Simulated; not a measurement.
Values are calculated unless marked as measured or tabulated.
All-electron atom: Ra62+ in [Ar] 3d8 (the NIST ground configuration).

Level of theory: scalar-relativistic Kohn-Sham, SCAN, spin-polarised, spherical densities, finite nucleus; open shells are filled with parallel spins first (spin-orbit coupling, left out, can overturn this in heavy ions); meta-GGA in the generalised Kohn-Sham scheme; Fermi nuclear charge, rms radius 5.7211 fm (a radial shooting solver on a logarithmic mesh with Libxc functionals).

Energy parts (eV):
| part | energy |
|---|---|
| total | -582649.69 |
| kinetic | 685597.86 |
| electron-nucleus | -1344007.83 |
| Hartree | 83451.08 |
| exchange-correlation | -7690.80 |

Orbitals (lengths in bohr, moments of r in powers of bohr; r(max) is where P^2 peaks):
| orbital | occ. | eigenvalue (eV) | <r> | r(max) | <r^4> | <1/r> |
|---|---|---|---|---|---|---|
| 1s up | 1 | -108347.3 | 0.01456 | 0.008782 | 2.474e-07 | 113.5 |
| 1s down | 1 | -108346.8 | 0.01456 | 0.008782 | 2.474e-07 | 113.5 |
| 2s up | 1 | -23212.40 | 0.06098 | 0.05154 | 0.00003401 | 26.84 |
| 2s down | 1 | -23201.87 | 0.06097 | 0.05153 | 0.00003397 | 26.85 |
| 2p up | 3 | -20202.85 | 0.05615 | 0.04354 | 0.00002956 | 22.91 |
| 2p down | 3 | -20193.27 | 0.05613 | 0.04352 | 0.00002951 | 22.92 |
| 3s up | 1 | -8503.160 | 0.1533 | 0.1435 | 0.001070 | 10.23 |
| 3s down | 1 | -8486.401 | 0.1535 | 0.1435 | 0.001074 | 10.22 |
| 3p up | 3 | -7639.386 | 0.1551 | 0.1443 | 0.001186 | 9.128 |
| 3p down | 3 | -7623.098 | 0.1552 | 0.1444 | 0.001191 | 9.116 |
| 3d up | 5 | -6897.636 | 0.1395 | 0.1169 | 0.0008556 | 8.507 |
| 3d down | 3 | -6878.495 | 0.1397 | 0.1169 | 0.0008603 | 8.500 |

The highest occupied level is 3d down at -6878.5 eV. For comparison, the ionisation energy in NIST's Atomic Spectra Database is 6881 eV (theoretical). In exact Kohn-Sham theory the highest level is minus the ionisation energy, but local and semilocal functionals leave it too shallow, through self-interaction and a potential that decays too fast; potentials with the right tail come closer. Spin moment in Bohr magnetons: 2.

Run time: the calculation behind this needed 0.11 s on one thread (processor not recorded).
